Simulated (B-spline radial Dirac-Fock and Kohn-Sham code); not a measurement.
**Bh 6d5/2: cross section and angular parameters**

System: neutral bohrium, configuration [Rn] 5f14 6d5 7s2 (predicted ground configuration); threshold 6.35 eV (orbital energy of the model). Calculated with a radial finite-basis atomic code, using Dirac-Hartree-Slater photoionisation with a Latter tail; cross sections with all multipoles, angular parameters from the dipole term and its interference with E2.

Input of the calculation (task.json; shells as n, l, electrons):

```json
{"items": [{
  "Z": 107,
  "q": 0,
  "cfg": [[1, 0, 2], [2, 0, 2], [2, 1, 6], [3, 0, 2], [3, 1, 6], [3, 2, 10], [4, 0, 2], [4, 1, 6], [4, 2, 10], [4, 3, 14], [5, 0, 2], [5, 1, 6], [5, 2, 10], [5, 3, 14], [6, 0, 2], [6, 1, 6], [6, 2, 5], [7, 0, 2]],
  "A": 270,
  "rrms": 5.9733,
  "do": "xps",
  "hv": [56.0, 60, 60.2, 127.0, 151.0, 187.0, 286.0, 342.0, 362.0, 373.0, 400, 508.0, 682.0, 739.0, 882.0, 1253.6, 2000, 2540.0, 4200.0, 4450.0, 5630.0, 5850.0, 6000, 6190.0, 8810.0, 9251.7, 10000.0, 10400.0, 12000, 15000]
}]}
```

Run with: `python xray2_run.py task.json out`

For linearly polarised light dσ/dΩ = σ/(4π) [1 + β P₂(cos θ) + (δ + γ cos²θ) sin θ cos φ], with θ from the polarisation vector and φ the angle between the beam and the projection of the electron momentum on the plane normal to the polarisation.

| hν (eV) | σ (kb) | β | γ | δ |
| --- | --- | --- | --- | --- |
| 56 | 1600 | 1.342 | 0.088 | 0.016 |
| 60 | 1290 | 1.418 | 0.100 | 0.015 |
| 60.2 | 1280 | 1.422 | 0.101 | 0.015 |
| 127 | 95.2 | 1.986 | 0.044 | -0.002 |
| 151 | 51.0 | 1.790 | 0.306 | -0.021 |
| 187 | 25.3 | 1.099 | 0.602 | -0.065 |
| 286 | 12.0 | -0.431 | 0.111 | -0.018 |
| 342 | 10.9 | -0.424 | -0.055 | 0.031 |
| 362 | 10.7 | -0.365 | -0.068 | 0.042 |
| 373 | 10.6 | -0.327 | -0.068 | 0.047 |
| 400 | ? | ? | ? | ? |
| 508 | 9.34 | 0.151 | 0.078 | 0.065 |
| 682 | 7.73 | 0.566 | 0.244 | 0.048 |
| 739 | 7.24 | 0.662 | 0.272 | 0.041 |
| 882 | 6.14 | 0.846 | 0.300 | 0.027 |
| 1253.6 | 4.07 | 1.122 | 0.231 | 0.006 |
| 2000 | 2.01 | 1.341 | 0.037 | -0.002 |
| 2540 | 1.31 | 1.403 | -0.027 | 0.002 |
| 4200 | 0.476 | 1.451 | 0.045 | 0.022 |
| 4450 | 0.419 | 1.451 | 0.074 | 0.025 |
| 5630 | 0.244 | 1.437 | 0.241 | 0.040 |
| 5850 | 0.223 | 1.433 | 0.276 | 0.043 |
| 6000 | 0.210 | 1.430 | 0.299 | 0.045 |
| 6190 | 0.194 | 1.427 | 0.329 | 0.047 |
| 8810 | 0.0790 | 1.366 | 0.742 | 0.082 |
| 9251.7 | 0.0694 | 1.355 | 0.808 | 0.087 |
| 10000 | 0.0562 | 1.337 | 0.917 | 0.097 |
| 10400 | 0.0504 | 1.327 | 0.974 | 0.103 |
| 12000 | 0.0338 | 1.290 | 1.191 | 0.124 |
| 15000 | 0.0176 | 1.223 | 1.552 | 0.165 |

Q: Give the values at 400 eV.

A: σ = 10.3 kb, β = -0.228, γ = -0.054, δ = 0.056.
